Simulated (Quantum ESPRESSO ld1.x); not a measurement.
All-electron atom: Np IV in [Hg] 5f5 6p5 (not the ground configuration). Method: Dirac Kohn-Sham, Slater X-alpha with alpha = 1, spin-unpolarised, spherical densities, point nucleus; open shells are shared between the two j in proportion to 2j + 1; computed with ld1.x of Quantum ESPRESSO 7.5.

X-ray form factor f0, the Fourier transform of the density (f0(0) = 90):

sin(theta)/lambda (1/angstrom),f0 (electrons)
0.05,89.132
0.1,86.689
0.15,83.088
0.2,78.846
0.25,74.427
0.3,70.151
0.4,62.574
0.5,56.326
0.6,51.076
0.8,42.641
1,36.221
1.25,30.008
1.5,25.043
2,18.153

Time and hardware: the calculation behind this needed 1.4 s on one thread (processor not recorded).
